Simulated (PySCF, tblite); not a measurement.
Isomers of [C7H9NO]+ (charge +1 and doublet state), one GFN2-xTB conformer each. Single-point energies are computed at B3LYP/pcH-1 (PySCF, gas phase, no added dispersion term), electronic only. GFN2-xTB treats the open shell by occupation alone, and not every SCF solution was tested for stability.

Question: Rank them by B3LYP/pcH-1 energy, lowest first (kcal/mol).
A. `[O+:1]=[CH:2][NH:3][C@@:4]12[C@H:5]3[CH2:6][C@@H:7]1[C@@H:8]2[CH2:9]3` (charge +1 and doublet state) with O1–C2–N3–C4 1°, C2–N3–C4–C5 179°
B. `[CH3:1][O:2][c:3]1[cH:4][cH:5][cH:6][c:7]([NH2+:8])[cH:9]1` (charge +1 and doublet state) with C1–O2–C3–C4 180°, C6–C7–N8–H 180° and 0°

Answer: B (0.0), A (68.1).

As drawn, the higher has a three-membered ring and a four-membered ring, which the lower lacks. GFN2-xTB itself gives, in the same order: 0.0, 41.2. Both levels put the same isomer lowest.

What happens when harmonic zero-point energies from GFN2-xTB frequencies are added?

```json
{"SMILES": "COc1cccc([NH2+])c1", "ZPE (kcal/mol)": "89.9", "electronic (kcal/mol)": "0.0", "with ZPE (kcal/mol)": "0.0"}
{"SMILES": "[O+]=CN[C@@]12[C@H]3C[C@@H]1[C@@H]2C3", "ZPE (kcal/mol)": "90.3", "electronic (kcal/mol)": "68.1", "with ZPE (kcal/mol)": "68.5"}
```

The zero-point energies span 0.4 kcal/mol. The order is unchanged.

Wall time of the runs with 18 atoms in the input, where recorded: PySCF (2 runs), 2.1 to 2.7 min each. They ran on one thread of Arm Neoverse V1 (where recorded). The times give a sense of scale. Some hosts were shared with other jobs, which can slow a run.
